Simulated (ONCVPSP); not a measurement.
## platinum (Pt): ONCV pseudisation with PBE, fully relativistic reference atom.

The input file (ONCVPSP 4.0.1):

```
# ATOM AND REFERENCE CONFIGURATION
# atsym  z   nc   nv     iexc    psfile
  Pt 78.00   10    3        4      upf
#
#   n    l    f
    1    0    2.00
    2    0    2.00
    2    1    6.00
    3    0    2.00
    3    1    6.00
    3    2   10.00
    4    0    2.00
    4    1    6.00
    4    2   10.00
    4    3   14.00
    5    0    2.00
    5    1    6.00
    5    2    7.00
#
# PSEUDOPOTENTIAL AND OPTIMIZATION
# lmax
    2
#
#   l,   rc,      ep,       ncon, nbas, qcut
    0    1.15    0.00    3    6    4.40
    1    1.15    0.00    5    9    7.20
    2    1.40    0.00    4    8    7.30
#
# LOCAL POTENTIAL
# lloc, lpopt,  rc(5),   dvloc0
    4    3    1.10    0.00
#
# VANDERBILT-KLEINMAN-BYLANDER PROJECTORs
# l, nproj, debl
    0    2    1.30
    1    1    2.90
    2    2    1.40
#
# MODEL CORE CHARGE
# icmod, fcfact, rcfact
    1    0.65    0.00
#
# LOG DERIVATIVE ANALYSIS
# epsh1, epsh2, depsh
   -7.00    5.00    0.04
#
# OUTPUT GRID
# rlmax, drl
    6.00    0.01
#
# TEST CONFIGURATIONS
# ncnf
    4
# nvcnf
#   n    l    f
    4
    5    0    2.00
    5    1    6.00
    5    2    9.00
    6    0    1.00
#
    3
    5    0    2.00
    5    1    6.00
    5    2    9.00
#
    3
    5    0    2.00
    5    1    6.00
    5    2    8.00
#
    4
    5    0    2.00
    5    1    6.00
    5    2    9.50
    6    0    0.50
#
```

Command:

```bash
oncvpspr.x < Pt.dat > Pt.out
```

Resulting log (shortened: citation, most of the input echo, consistency checks and plot data are left out):

```
ONCVPSP  (Optimized Norm-Conservinng Vanderbilt PSeudopotential)
relativistic version 4.0.1

#   n    l    f        energy (Ha)
    1    0    2.00    -2.8793196D+03
    2    0    2.00    -5.0649382D+02
    2    1    6.00    -4.2187480D+02    -4.8542309D+02
    3    0    2.00    -1.1995853D+02
    3    1    6.00    -9.6547948D+01    -1.1051787D+02
    3    2   10.00    -7.7851130D+01    -8.0861524D+01
    4    0    2.00    -2.6800822D+01
    4    1    6.00    -1.9470927D+01    -2.2797849D+01
    4    2   10.00    -1.2305203D+01    -1.2923800D+01
    4    3   14.00    -3.8157297D+00    -3.9427638D+00
    5    0    2.00    -5.0250514D+00
    5    1    6.00    -3.1844721D+00    -3.7430776D+00
    5    2    7.00    -1.3996625D+00    -1.4600550D+00

Reference configufation results
  iterations    22
  all-electron total energy (Ha)   -1.84445017D+04

Begin loop to  construct optimized pseudo wave functions
and semi-local pseudopoentials for all angular momenta

WARNING wellstate: negative energy specified for n= 6 l=  0
WARNING scattering state with energy  0.25000000
WARNING will be used for the first projector

   Wellstate for l =  0  n =  8 kap= -1
     eigenvalue =   0.2500
     asymptotic potential =   0.7500
     half-point radius =  4.9556

Calculating optimized projector #   1

 for l=   0

    Fraction of norm inside rc  0.766653
    Optimizing pswf for qcut=   4.39 a_B^-1,  ecut=   9.63 Ha
    Residual kinetic energy error=  1.02D-01 Ha

    Energy error per electron        Cutoff
         Ha          eV             Ha
         0.01000     0.27211       61.90
         0.00100     0.02721      104.11

Calculating optimized projector #   2

 for l=   0

    Fraction of norm inside rc  0.014401
    Optimizing pswf for qcut=   4.39 a_B^-1,  ecut=   9.63 Ha
    Residual kinetic energy error=  1.39D-02 Ha

    Energy error per electron        Cutoff
         Ha          eV             Ha
         0.01000     0.27211       12.19
         0.00100     0.02721       36.64
         0.00010     0.00272       74.74
         0.00001     0.00027      113.06

Calculating optimized projector #   1

 for l=   1

    Fraction of norm inside rc  0.572850
    Optimizing pswf for qcut=   7.22 a_B^-1,  ecut=  26.04 Ha
    Residual kinetic energy error=  1.42D-02 Ha

    Energy error per electron        Cutoff
         Ha          eV             Ha
         0.01000     0.27211       28.10
         0.00100     0.02721      146.92
         0.00010     0.00272      188.66
         0.00001     0.00027      210.13

Calculating optimized projector #   1

 for l=   1

    Fraction of norm inside rc  0.678332
    Optimizing pswf for qcut=   7.22 a_B^-1,  ecut=  26.04 Ha
    Residual kinetic energy error=  2.11D-02 Ha

    Energy error per electron        Cutoff
         Ha          eV             Ha
         0.01000     0.27211       45.08
         0.00100     0.02721      169.74
         0.00010     0.00272      199.92
         0.00001     0.00027      218.59

   Wellstate for l =  2  n =  7 kap= -3
     eigenvalue =   0.0003
     asymptotic potential =   0.5003
     half-point radius =  6.2647

Calculating optimized projector #   1

 for l=   2

    Fraction of norm inside rc  0.485408
    Optimizing pswf for qcut=   7.29 a_B^-1,  ecut=  26.60 Ha
    Residual kinetic energy error=  3.84D-05 Ha

    Energy error per electron        Cutoff
         Ha          eV             Ha
         0.01000     0.27211       14.75
         0.00100     0.02721       18.54
         0.00010     0.00272       22.52
         0.00001     0.00027       94.24

Calculating optimized projector #   2

 for l=   2

    Fraction of norm inside rc  0.040187
    Optimizing pswf for qcut=   7.29 a_B^-1,  ecut=  26.60 Ha
    Residual kinetic energy error=  5.08D-06 Ha

    Energy error per electron        Cutoff
         Ha          eV             Ha
         0.01000     0.27211       11.51
         0.00100     0.02721       16.17
         0.00010     0.00272       19.88
         0.00001     0.00027       23.67

   Wellstate for l =  2  n =  7 kap=  2
     eigenvalue =  -0.0601

Calculating optimized projector #   1

 for l=   2

    Fraction of norm inside rc  0.517653
    Optimizing pswf for qcut=   7.29 a_B^-1,  ecut=  26.60 Ha
    Residual kinetic energy error=  2.46D-05 Ha

    Energy error per electron        Cutoff
         Ha          eV             Ha
         0.01000     0.27211       15.71
         0.00100     0.02721       19.72
         0.00010     0.00272       23.32
         0.00001     0.00027       69.09

Calculating optimized projector #   2

 for l=   2

    Fraction of norm inside rc  0.039350
    Optimizing pswf for qcut=   7.29 a_B^-1,  ecut=  26.60 Ha
    Residual kinetic energy error=  3.59D-06 Ha

    Energy error per electron        Cutoff
         Ha          eV             Ha
         0.01000     0.27211       12.17
         0.00100     0.02721       17.06
         0.00010     0.00272       21.15
         0.00001     0.00027       24.40

Construct Vanderbilt / Kleinmman-Bylander projectors

B matrix Hermiticity error, ll=  0  kap= -1
   1   2    6.2605D-04

  Orthonormal projector coefficients  1.8975E+01  7.3790E+00

B matrix Hermiticity error, ll=  2  kap= -3
   1   2   -1.1544D-04

  Orthonormal projector coefficients  5.3113E+00  8.8378E-01

B matrix Hermiticity error, ll=  2  kap=  2
   1   2   -1.2417D-04

  Orthonormal projector coefficients  5.1540E+00  8.6116E-01

 Orthonormal scalar projector coefficients, l =  1
  7.5855E+00  4.3213E-02

 Orthonormal spin-orbit projector coefficients, l =  1
  9.3154E-01 -7.0376E-01

 Orthonormal scalar projector coefficients, l =  2
  5.2425E+00  8.7289E-01  7.6743E-03  1.7476E-05

 Orthonormal spin-orbit projector coefficients, l =  2
  1.6024E-01 -1.3759E-01  4.9588E-02 -2.4949E-04

Model core correction analysis
  based on d2Exc/dn_idn_j

d2excae - all-electron derivatives

   -2.448204D-02   -2.021836D-02   -9.983011D-03
   -2.038798D-02   -1.843908D-02   -1.036648D-02
   -1.053152D-02   -1.091322D-02   -7.374273D-03

d2excps - pseudofunction derivatives with no core correction

   -5.244307D-02   -3.265351D-02   -1.540655D-02
   -3.294622D-02   -3.003572D-02   -1.608257D-02
   -1.634784D-02   -1.702130D-02   -1.080591D-02

rms 2nd derivative error    1.235425E-02

Polynomial model core charge

d2excps - pseudofunction derivatives with core correction

   -2.427379D-02   -2.271255D-02   -1.232550D-02
   -2.297929D-02   -2.359395D-02   -1.382015D-02
   -1.318811D-02   -1.468047D-02   -9.968170D-03

rms 2nd derivative error    3.072186E-03

Pseudoatom total energy -118.675341

Diagnostic tests using Vanderbilt-Kleinman-Bylander pseudopotentials
  relativistic with J = L +/- 1/2 projectors

   l  kap   rcore       rmatch      e in        delta e    norm test   slope test

   0  -1   1.1550224   1.1900914  -5.0250514   0.0003925   1.0002895   1.0004520
   0  -1   1.1550224   1.1900914   0.2500000  -0.0002603   1.0009456   1.0009456

   1  -2   1.1550224   1.1900914  -3.1844721  -0.0000623   0.9999946   1.0000661
   1   1   1.1550224   1.1900914  -3.7430776  -0.0000146   0.9999978   1.0000056

   2  -3   1.4070961   1.4498186  -1.3996625  -0.0000118   1.0001194   1.0001942
   2   2   1.4070961   1.4498186  -1.4600550   0.0000300   1.0001330   1.0000986
   2  -3   1.4070961   1.4498186   0.0003375   0.0000130   1.0003501   1.0003501
   2   2   1.4070961   1.4498186  -0.0065528   0.0000148   1.0003623   1.0003623

Diagnostic tests using Vanderbilt-Kleinman-Bylander pseudopotentials
  relativistic with scalar and spin-orbit non-local projectors

   l  kap   rcore       rmatch      e in        delta e    norm test   slope test

   0  -1   1.1550224   1.1900914  -5.0250514   0.0003925   1.0002895   1.0004520
   0  -1   1.1550224   1.1900914   0.2500000  -0.0002603   1.0009456   1.0009456

   1  -2   1.1550224   1.1900914  -3.1844721  -0.0000623   0.9999946   1.0000661
   1   1   1.1550224   1.1900914  -3.7430776  -0.0000146   0.9999978   1.0000056

   2  -3   1.4070961   1.4498186  -1.3996625  -0.0000119   1.0001194   1.0001939
   2   2   1.4070961   1.4498186  -1.4600550   0.0000299   1.0001330   1.0000984
   2  -3   1.4070961   1.4498186   0.0003375   0.0000128   1.0003501   1.0003501
   2   2   1.4070961   1.4498186  -0.0065528   0.0000146   1.0003623   1.0003623

Ghost test for J = L + 1/2

 Testing for bound ghosts
   n   l    E NL Schr. Eq   E Basis Diag.   E Cutoff

   1   0       -5.024659       -5.023878     95.26

   2   1       -3.184534       -3.183964    226.81

   3   2       -1.399674       -1.396562    173.72

 Testing for highly-localized positive-energy ghosts
       l    <radius>/rc     E Basis Diag.   E Cutoff

       0        0.929343       10.649578     95.26  WARNING - GHOST(+)

Ghost test for J = L - 1/2

 Testing for bound ghosts
   n   l    E NL Schr. Eq   E Basis Diag.   E Cutoff

   1   0       -5.024659       -5.023878     95.26

   2   1       -3.743092       -3.742918    226.81

   3   2       -1.460025       -1.457629    173.72

 Testing for highly-localized positive-energy ghosts
       l    <radius>/rc     E Basis Diag.   E Cutoff

       0        0.929343       10.649578     95.26  WARNING - GHOST(+)

Test configuration 0

   n   l kap    f        eae           eps        diff
   1   0  -1  2.0000-2879.31964733
   2   0  -1  2.0000 -506.49382027
   2   1  -2  4.0000 -421.87479925
   2   1   1  2.0000 -485.42309171
   3   0  -1  2.0000 -119.95852781
   3   1  -2  4.0000  -96.54794830
   3   1   1  2.0000 -110.51787321
   3   2  -3  6.0000  -77.85113038
   3   2   2  4.0000  -80.86152444
   4   0  -1  2.0000  -26.80082175
   4   1  -2  4.0000  -19.47092721
   4   1   1  2.0000  -22.79784893
   4   2  -3  6.0000  -12.30520271
   4   2   2  4.0000  -12.92380040
   4   3  -4  8.0000   -3.81572968
   4   3   3  6.0000   -3.94276381
   5   0  -1  2.0000   -5.02505135   -5.02465882    3.93E-04
   5   1  -2  4.0000   -3.18447214   -3.18453444   -6.23E-05
   5   1   1  2.0000   -3.74307763   -3.74309219   -1.46E-05
   5   2  -3  4.2000   -1.39966246   -1.39967423   -1.18E-05
   5   2   2  2.8000   -1.46005500   -1.46002497    3.00E-05

    Total energies and differences
      AE_ref= -1.84445017E+04  AE_tst= -1.84445017E+04  dif=  0.00E+00
      PS_ref= -1.18675341E+02  PS_tst= -1.18675341E+02  dif=  1.14E-13
      PSP excitation error= -1.14E-13

Test configuration 1

   n   l kap    f        eae           eps        diff
   1   0  -1  2.0000-2878.01010475
   2   0  -1  2.0000 -505.18419185
   2   1  -2  4.0000 -420.56515212
   2   1   1  2.0000 -484.11336176
   3   0  -1  2.0000 -118.65180412
   3   1  -2  4.0000  -95.24129548
   3   1   1  2.0000 -109.21098951
   3   2  -3  6.0000  -76.54400808
   3   2   2  4.0000  -79.55430411
   4   0  -1  2.0000  -25.49571485
   4   1  -2  4.0000  -18.16600134
   4   1   1  2.0000  -21.49275051
   4   2  -3  6.0000  -11.00040751
   4   2   2  4.0000  -11.61893145
   4   3  -4  8.0000   -2.51208455
   4   3   3  6.0000   -2.63899972
   5   0  -1  2.0000   -3.73295102   -3.73097455    1.98E-03
   5   1  -2  4.0000   -1.90995697   -1.90958914    3.68E-04
   5   1   1  2.0000   -2.45831273   -2.45759624    7.16E-04
   5   2  -3  5.4000   -0.20757755   -0.20755896    1.86E-05
   5   2   2  3.6000   -0.25637747   -0.25628687    9.06E-05
   6   0  -1  1.0000   -0.20857177   -0.20855632    1.54E-05

    Total energies and differences
      AE_ref= -1.84445017E+04  AE_tst= -1.84467584E+04  dif= -2.26E+00
      PS_ref= -1.18675341E+02  PS_tst= -1.20931777E+02  dif= -2.26E+00
      PSP excitation error= -1.99E-04

Test configuration 2

   n   l kap    f        eae           eps        diff
   1   0  -1  2.0000-2878.31294203
   2   0  -1  2.0000 -505.48371486
   2   1  -2  4.0000 -420.86468537
   2   1   1  2.0000 -484.41313416
   3   0  -1  2.0000 -118.95188399
   3   1  -2  4.0000  -95.54139128
   3   1   1  2.0000 -109.51104886
   3   2  -3  6.0000  -76.84384517
   3   2   2  4.0000  -79.85411316
   4   0  -1  2.0000  -25.79622712
   4   1  -2  4.0000  -18.46648353
   4   1   1  2.0000  -21.79324388
   4   2  -3  6.0000  -11.30077921
   4   2   2  4.0000  -11.91931268
   4   3  -4  8.0000   -2.81254350
   4   3   3  6.0000   -2.93944802
   5   0  -1  2.0000   -4.03504584   -4.03480318    2.43E-04
   5   1  -2  4.0000   -2.21429949   -2.21407225    2.27E-04
   5   1   1  2.0000   -2.76147868   -2.76125858    2.20E-04
   5   2  -3  5.4000   -0.50642616   -0.50630237    1.24E-04
   5   2   2  3.6000   -0.55680509   -0.55662411    1.81E-04

    Total energies and differences
      AE_ref= -1.84445017E+04  AE_tst= -1.84464199E+04  dif= -1.92E+00
      PS_ref= -1.18675341E+02  PS_tst= -1.20593236E+02  dif= -1.92E+00
      PSP excitation error= -2.59E-04

Test configuration 3

   n   l kap    f        eae           eps        diff
   1   0  -1  2.0000-2878.78418673
   2   0  -1  2.0000 -505.95639494
   2   1  -2  4.0000 -421.33735459
   2   1   1  2.0000 -484.88571857
   3   0  -1  2.0000 -119.42355421
   3   1  -2  4.0000  -96.01303534
   3   1   1  2.0000 -109.98276750
   3   2  -3  6.0000  -77.31572666
   3   2   2  4.0000  -80.32603228
   4   0  -1  2.0000  -26.26735937
   4   1  -2  4.0000  -18.93759405
   4   1   1  2.0000  -22.26438267
   4   2  -3  6.0000  -11.77191248
   4   2   2  4.0000  -12.39045698
   4   3  -4  8.0000   -3.28330007
   4   3   3  6.0000   -3.41024482
   5   0  -1  2.0000   -4.50145685   -4.50097097    4.86E-04
   5   1  -2  4.0000   -2.67281215   -2.67260777    2.04E-04
   5   1   1  2.0000   -3.22458336   -3.22434501    2.38E-04
   5   2  -3  4.8000   -0.92894880   -0.92881480    1.34E-04
   5   2   2  3.2000   -0.98423693   -0.98404795    1.89E-04

    Total energies and differences
      AE_ref= -1.84445017E+04  AE_tst= -1.84456856E+04  dif= -1.18E+00
      PS_ref= -1.18675341E+02  PS_tst= -1.19859086E+02  dif= -1.18E+00
      PSP excitation error= -9.75E-05

Test configuration 4

   n   l kap    f        eae           eps        diff
   1   0  -1  2.0000-2877.96463352
   2   0  -1  2.0000 -505.13657054
   2   1  -2  4.0000 -420.51754760
   2   1   1  2.0000 -484.06591812
   3   0  -1  2.0000 -118.60448863
   3   1  -2  4.0000  -95.19398928
   3   1   1  2.0000 -109.16366666
   3   2  -3  6.0000  -76.49654174
   3   2   2  4.0000  -79.50682186
   4   0  -1  2.0000  -25.44857504
   4   1  -2  4.0000  -18.11882506
   4   1   1  2.0000  -21.44559748
   4   2  -3  6.0000  -10.95314715
   4   2   2  4.0000  -11.57168305
   4   3  -4  8.0000   -2.46488981
   4   3   3  6.0000   -2.59179676
   5   0  -1  2.0000   -3.68713793   -3.68623234    9.06E-04
   5   1  -2  4.0000   -1.86733283   -1.86707208    2.61E-04
   5   1   1  2.0000   -2.41387206   -2.41347301    3.99E-04
   5   2  -3  5.7000   -0.17645116   -0.17640045    5.07E-05
   5   2   2  3.8000   -0.22371410   -0.22360128    1.13E-04
   6   0  -1  0.5000   -0.19416291   -0.19425844   -9.55E-05

    Total energies and differences
      AE_ref= -1.84445017E+04  AE_tst= -1.84467632E+04  dif= -2.26E+00
      PS_ref= -1.18675341E+02  PS_tst= -1.20936594E+02  dif= -2.26E+00
      PSP excitation error= -2.52E-04
```

The run took about 5 s on one core of a shared server CPU.
